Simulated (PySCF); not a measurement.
# Structure from 2D NMR

Compound of formula C9H13F. Correlations simulated from computed shifts and the bond graph:

HSQC (one-bond C–H):
```
  δH     δC
6.46  147.1
6.39  138.8
5.93  128.5
2.50   30.6
1.50   24.1
1.25   26.0
1.21   23.6
```

COSY cross peaks (H two or three bonds apart, from the bond graph; peaks can be absent where the dihedral angle is near 90°):
```
  δH    δH
6.46  6.39
6.39  5.93
2.50  1.25
2.50  1.21
```

HMBC (two and three bonds, from the bond graph):
```
  δH                                δC
6.46  171.5, 138.8, 128.5, 107.0, 24.1
6.39        171.5, 147.1, 128.5, 107.0
5.93  171.5, 147.1, 138.8, 107.0, 30.6
2.50   171.5, 128.5, 107.0, 26.0, 23.6
1.50               171.5, 147.1, 107.0
1.25                 171.5, 30.6, 23.6
1.21                 171.5, 30.6, 26.0
```

Carbons without hydrogens: δ 171.5, 107.0.

PySCF 2.14.0 with density-fitted response routines calculation with geometry: GFN2-xTB and NMR shieldings at PBE0/pcSseg-1/GIAO; one conformer, non-relativistic, averaged over atoms made equivalent by symmetry, fast rotation or ring inversion, gas phase.

References, each an isolated molecule treated in the same way: TMS for ¹H, ¹³C.

Exchangeable hydrogens are left out of these lists.

**Question.** Assemble the structure.

**Answer.** `CC(C)C1=CC=C[C@]1(C)F`.

Structure with atom numbers: `[CH3:1][CH:2]([CH3:3])[C:4]1=[CH:5][CH:6]=[CH:7][C@:8]1([CH3:9])[F:10]`. Each H is labelled by its parent atom.

- δC 171.5 is C4, a fully substituted alkene carbon.
- δC 147.1 is C7, an alkene CH (δH 6.46).
- δC 138.8 is C6, an alkene CH (δH 6.39).
- δC 128.5 is C5, an alkene CH (δH 5.93).
- δC 107.0 is C8, an allylic fully substituted sp3 carbon bonded to F.
- δC 30.6 is C2, an allylic sp3 CH (δH 2.50).
- δC 26.0 is C1, a methyl carbon (δH 1.25).
- δC 24.1 is C9, a methyl carbon (δH 1.50).
- δC 23.6 is C3, a methyl carbon (δH 1.21).
- HMBC from δH 6.46 reaches the proton-free carbons C4, C8.
- HMBC from δH 6.39 reaches the proton-free carbons C4, C8.
- HMBC from δH 5.93 reaches the proton-free carbons C4, C8.
- HMBC from δH 2.50 reaches the proton-free carbons C4, C8.
- COSY links 6.46–6.39, 6.39–5.93, 2.50–1.25, 2.50–1.21.

This is the structure that produced the data.

Shifts are as computed. Against solution values, carbons near 30 ppm lie about +3 ppm off and those near 130 ppm about +5 ppm. Of 1309 compounds with measured shifts, 239 miss one by over three times the rms of a fit or turn the order of signals round; such compounds aren't used in these exercises.

The PBE0/pcSseg-1 NMR shielding run behind this (23 atoms in its input) took 51 s on one thread of Arm Neoverse V2, with a peak memory of 1.1 GiB. The host was shared with other jobs.
